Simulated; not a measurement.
Consider the germylene loss: `[GeH3]/[N]=C1\O[SiH2]1` → `N=C1O[SiH2]1` + `[GeH2]`.

Gas-phase electronic energies from the program, PBE0-D4/def2-TZVP geometries. CBS: MP2 limit from def2 TZ/QZ plus the TZ coupled-cluster correction, frozen cores. DFT in def2-TZVPP. B3LYP here is the variant with VWN-RPA as its local correlation; programs differ in this. HSE06 is defined as in plane-wave codes. For Ge outer-core shells are correlated without core-valence functions, which leaves a few kJ/mol of doubt a bond. Scalar relativity is left out up to krypton. Each species was taken in one conformer, which may not be the lowest.

CCSD(T)/CBS gives +182.4 kJ/mol.

Q: Another level gave +166.5 kJ/mol. Which?
A. HSE06/def2-TZVPP
B. B3LYP-D4/def2-TZVPP
C. PBE-QIDH/def2-TZVPP
D. r2SCAN0/def2-TZVPP

A: B. B3LYP-D4 166.5, PBE-QIDH 199.5, r2SCAN0 190.7, HSE06 175.8 kJ/mol.

Largest T1 diagnostic among the species: 0.017.

Leaving LDA and LC-ωPBE aside and taking each functional with its dispersion term where it has one, the values, not all of them listed here, spread over 42.9 kJ/mol, from BLYP-D4 to PBE-QIDH. LDA lies +41.0 kJ/mol from PBE without D4. At CCSD(T), def2-SVP lies −3.8 kJ/mol from the extrapolated value and def2-TZVPP +6.1 kJ/mol.

CCSD(T)/CBS has its own doubt, a few kJ/mol and more with outer-core shells, so smaller differences from it don't rank the levels.

Wall-clock times of runs on species here (3 to 10 atoms): BLYP-D4/def2-TZVPP single point (3 runs), 0.45 to 2.5 s each; PBE0-D4/def2-TZVPP single point (3 runs), 0.55 to 4 s each; PBE0-D4/def2-TZVP relaxation (3 runs), 2.7 to 44 s each; PBE0-D4/def2-TZVP vibrational analysis (3 runs), 3 s to 3.2 min each. They ran on 2 to 4 threads of Arm Neoverse V2 (where recorded). Some hosts were shared, and the program was a development build.
